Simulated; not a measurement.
A set of 12 reactions (ligand exchange), with CCSD(T)/CBS values in kJ/mol:

```csv
reaction,ΔE
`[TeH]B1N[SiH2]1` + H₂S → `SB1N[SiH2]1` + H₂Te,-4.2
`NB1O[SiH2]1` + HCl → `ClB1O[SiH2]1` + NH₃,22.1
`C[SiH2]B[SiH3]` + `OC([SiH3])S` → `[SiH3]OC([SiH3])S` + `B[SiH2]C`,-108.5
`C[SiH2]B[SiH3]` + `OC(O)(O)F` → `OC(O)(F)O[SiH3]` + `B[SiH2]C`,-93.7
`[CH3][Bi]([Cl])[Cl]` + CH₃OH → `C[O][Bi]([Cl])[Cl]` + CH₄,-55.3
`C[O][Ga]([SH])[O][SiH3]` + `CN[SiH2]O` → `CN([SiH3])[SiH2]O` + `C[O][Ga]([OH])[SH]`,46.6
`[CH3][Ta]([F])(=[S])[Cl]` + NH₃ → `[CH3][Ta]([NH2])(=[S])[Cl]` + H–F,61.7
`[SH][GaH][Cl]` + `[SiH3][SeH]` → `[SiH3][Se][GaH][Cl]` + H₂S,-20.1
`[BH2][Ga]([BH2])[F]` + `NC(=O)S` → `BNC(=O)S` + `[BH2][GaH][F]`,-140.6
`O[SiH2][SiH2][SeH]` + H₂Se → `[SeH][SiH2][SeH]` + `O[SiH3]`,-65.9
`[SiH3][GeH3]` + `CO[SiH2]N` → `CO[SiH2][NH][GeH3]` + SiH₄,9.7
`C[SiH2]/C=C/[SiH3]` + `OB(O)O` → `C[SiH2]OB(O)O` + `C=C[SiH3]`,-97.0
```

Program: an electronic-structure code. Geometries: PBE0-D4/def2-TZVP. ΔE: electronic, gas phase. CCSD(T)/CBS adds triple-zeta CCSD(T) − MP2 to the extrapolated MP2 energy (def2 sets, frozen cores). This one scheme is used for every species. Functionals use def2-TZVPP. B3LYP here is the variant with VWN-RPA as its local correlation; programs differ in this. def2 core potentials past Kr. For Bi, Ga, Ge, Se, Ta, Te outer-core shells are correlated without core-valence functions, which leaves a few kJ/mol of doubt a bond. Scalar relativity is left out up to krypton. One conformer a species, not always the lowest.

(1) Give the mean, mean absolute and largest difference (level minus CCSD(T)/CBS, kJ/mol) for: PBE-D4, r2SCAN-D4, PBE0-D4, B3LYP-D4, PBE0, B3LYP, MP2/def2-TZVPP, SCS-MP2/def2-TZVPP, CCSD/def2-TZVPP, CCSD(T)/def2-TZVPP, HF/def2-QZVPP, MP2/def2-QZVPP, SCS-MP2/def2-QZVPP, HF/CBS(def2). (Best estimate.)

The largest T1 diagnostic in the set is 0.020, for `[CH3][Ta]([NH2])(=[S])[Cl]` (customary mark 0.02).

CCSD(T)/CBS is a level of theory with its own doubt, and the functionals carry their triple-zeta basis error, so these figures describe this set and don't rank the functionals.

Answers

(1) Computed: 
```
             level  mean  mean absolute  largest
            PBE-D4   7.1           11.0     24.9
         r2SCAN-D4   2.5            6.3     17.4
           PBE0-D4   5.7            7.4     17.1
          B3LYP-D4   0.5            4.8     13.8
              PBE0   6.7            8.3     16.5
             B3LYP   2.3            5.8     19.3
    MP2/def2-TZVPP  -4.5            4.7    -10.5
SCS-MP2/def2-TZVPP  -4.5            5.6    -12.9
   CCSD/def2-TZVPP   0.1            3.4      6.7
CCSD(T)/def2-TZVPP  -0.2            2.1     -5.0
     HF/def2-QZVPP  -3.4           14.6    -26.6
    MP2/def2-QZVPP  -4.5            5.0    -10.5
SCS-MP2/def2-QZVPP  -4.5            5.3    -12.7
      HF/CBS(def2)  -3.5           14.7    -26.9
```

Wall-clock times of runs on species here (2 to 15 atoms): PBE-D4/def2-TZVPP single point (44 runs), 0.2 to 43 s each on 2 to 4 threads, plus one NVIDIA H100 GPU for 5 of the runs; r2SCAN-D4/def2-TZVPP single point (44 runs), 0.45 to 53 s each on 2 to 4 threads, plus one NVIDIA H100 GPU for 5 of the runs; MP2/def2-QZVPP single point (32 runs), 4.3 to 40 s each on 2 to 4 threads, plus one NVIDIA H100 GPU for 7 of the runs; PBE0-D4/def2-TZVP vibrational analysis (33 runs), 1.2 s to 3.3 min each on 2 to 4 threads, plus one NVIDIA H100 GPU for 2 of the runs. They ran on various AMD EPYC, Arm Neoverse and Intel Xeon processors (where recorded). Some hosts and some GPUs were shared, and the program was a development build.
